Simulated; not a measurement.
Values are calculated unless marked as measured or tabulated.
Species: Ca+. Configuration: [Ar] 4s1. Code: a radial shooting solver on a logarithmic mesh with Libxc functionals. Model: scalar-relativistic Kohn-Sham, PBE, spin-polarised, spherical densities, finite nucleus; open shells are filled with parallel spins first; Fermi nuclear charge, rms radius 3.4776 fm.

Normalised radial functions P(r) = r R(r), r in bohr:

r	2p down	3s up	4s up
0.003759	0.0037	0.0652	0.0205
0.004934	0.0062	0.0833	0.0262
0.006425	0.0103	0.1048	0.0330
0.008434	0.0171	0.1316	0.0415
0.01098	0.0281	0.1619	0.0510
0.0143	0.0458	0.1957	0.0617
0.01877	0.0751	0.2322	0.0732
0.02444	0.1199	0.2651	0.0835
0.03208	0.1909	0.2892	0.0911
0.04177	0.2939	0.2930	0.0922
0.05483	0.4459	0.2627	0.0825
0.0714	0.6460	0.1861	0.0582
0.09371	0.9050	0.0492	0.0149
0.122	1.1888	-0.1343	-0.0431
0.1602	1.4679	-0.3422	-0.1085
0.2086	1.6543	-0.4976	-0.1562
0.2738	1.6767	-0.5191	-0.1598
0.3565	1.4889	-0.3346	-0.0962
0.4642	1.1255	0.0512	0.0311
0.6093	0.6841	0.5431	0.1840
0.7933	0.3288	0.9211	0.2766
1.041	0.1117	1.0308	0.2353
1.356	0.0262	0.8454	0.0445
1.78	0.0035	0.5101	-0.2387
2.318	0.0003	0.2286	-0.4825
3.042	0.0000	0.0690	-0.5980
3.961	0.0000	0.0139	-0.5300
5.199	0.0000	0.0014	-0.3310
6.77	0.0000	0.0001	-0.1466
8.886	0.0000	0.0000	-0.0392
11.57	0.0000	0.0000	-0.0061

2p down: eigenvalue -341.68 eV, 0 radial nodes, <r> = 0.328 bohr, 90 % of the charge inside 0.541 bohr. 3s up: eigenvalue -54.006 eV, 2 radial nodes at r = 0.101, 0.451 bohr, <r> = 1.16 bohr, 90 % of the charge inside 1.73 bohr. 4s up: eigenvalue -9.339 eV, 3 radial nodes at r = 0.101, 0.439, 1.42 bohr, <r> = 3.58 bohr, 90 % of the charge inside 5.25 bohr.

The run behind this needed 0.13 s (wall time) on one thread (processor not recorded).
